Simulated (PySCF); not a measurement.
# A survey of $^{33}$S NMR shifts

PySCF 2.14 calculation with shielding tensors at PBE0/pcSseg-1 (GIAO) and structure optimised with GFN2-xTB; no relativistic terms, no solvent, one computed conformer, equivalent nuclei averaged.

Shieldings were converted by a linear fit to measured shifts: $^{33}$S (scatter 33.3 ppm rms vs sulfate, solution or neat liquid). Occasional misses reach two or three times the rms, and more in compound classes unlike the fitted ones.

Q: Give the $^{33}$S shifts of `CC#C[Si@@H](CC)S[SiH2]N`, `C[C@]1(F)CSC(=S)S1`, `CSc1cccpc1C#N`.

A: 
```tsv
compound	environment	δ (ppm)
CC#C[Si@@H](CC)S[SiH2]N	sulfur bonded to 2 Si	-524
[CH3:1][C@:2]1([F:3])[CH2:4][S:5][C:6](=[S:7])[S:8]1	S7: thione sulfur	306
[CH3:1][C@:2]1([F:3])[CH2:4][S:5][C:6](=[S:7])[S:8]1	S8: sulfide sulfur	13
[CH3:1][C@:2]1([F:3])[CH2:4][S:5][C:6](=[S:7])[S:8]1	S5: sulfide sulfur	-60
CSc1cccpc1C#N	sulfide sulfur	-262
```

Q: Order these by $^{33}$S shift, lowest first.
A. O[SiH](O)S[SiH]1CC1
B. FC(F)=C(F)/C=C/[SiH2]S[SiH3]
C. COc1cnc(Cl)s1
D. CSc1cccc(C#N)p1
E. COc1cc(Cl)sn1

A: B (-640 ppm, sulfur bonded to 2 Si), A (-524 ppm, sulfur bonded to 2 Si), D (-230 ppm, sulfide sulfur), C (-88 ppm, aromatic ring sulfur), E (16 ppm, aromatic ring sulfur).

Time and hardware: 8 timed runs behind this (PBE0/pcSseg-1 NMR shielding; inputs of 12 to 22 atoms) took 20 to 83 s of wall time each (median 36 s), on one thread of various Arm Neoverse and Intel Xeon processors. The hosts were shared, so the times are rough.
